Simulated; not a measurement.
The lowest singlet and triplet of C5H5 (SMILES C1=C[CH+]C=C1); geometries from B3LYP-D3(BJ)/def2-TZVP, each state relaxed from the structure named, with no frequency check.
Singlet (charge 1, multiplicity 1):
| atom | x (Å) | y (Å) | z (Å) |
|---|---|---|---|
| C | -0.5730 | -1.0565 | 0.1945 |
| C | -1.2402 | 0.0710 | -0.0983 |
| C | -0.2411 | 1.1026 | -0.2589 |
| C | 1.0954 | 0.5913 | -0.0572 |
| C | 0.9603 | -0.7149 | 0.2215 |
| H | -0.9731 | -2.0423 | 0.3850 |
| H | -2.3034 | 0.2123 | -0.2003 |
| H | -0.4671 | 2.1367 | -0.5018 |
| H | 2.0009 | 1.1712 | -0.1246 |
| H | 1.7343 | -1.4392 | 0.4326 |

A positive gap puts the triplet lower; no zero-point energy. R- takes a restricted singlet. The triplet is unrestricted in single-reference levels. Active spaces average the two states.

Cores are frozen in the correlated methods.

The values were computed with Gaussian orbitals. Each number belongs to the level named beside it.

R-PBE/def2-TZVPP gives -4.24 kcal/mol for the gap E(singlet) − E(triplet), vertical, at the singlet's geometry.

### Question
Where do these levels fall relative to PBE: R-r2SCAN/def2-TZVPP, R-B3LYP/def2-TZVPP, R-wB97M-V/def2-TZVPP, R-B2PLYP/def2-TZVPP, R-MP2/cc-pVTZ, R-CCSD(T)/cc-pVTZ, SC-NEVPT2 on SA-CASSCF(4,5)/cc-pVTZ, FIC-MRCISD+Q on SA-CASSCF(4,5)/cc-pVTZ.

### Answer
R-r2SCAN/def2-TZVPP 5.80; R-B3LYP/def2-TZVPP -0.05; R-wB97M-V/def2-TZVPP -3.83; R-B2PLYP/def2-TZVPP -1.27; R-MP2/cc-pVTZ -2.10; R-CCSD(T)/cc-pVTZ -4.54; SC-NEVPT2 on SA-CASSCF(4,5)/cc-pVTZ -4.05; FIC-MRCISD+Q on SA-CASSCF(4,5)/cc-pVTZ -5.74 kcal/mol. 1 of 8 lie above PBE; the widest gap is to R-r2SCAN/def2-TZVPP.

Doubts at one or more of the structures used: a restricted determinant that unrestricted orbitals would lower (R-PBE/def2-TZVPP, R-r2SCAN/def2-TZVPP, R-B3LYP/def2-TZVPP, R-wB97M-V/def2-TZVPP, R-B2PLYP/def2-TZVPP, R-MP2/cc-pVTZ, R-CCSD(T)/cc-pVTZ).
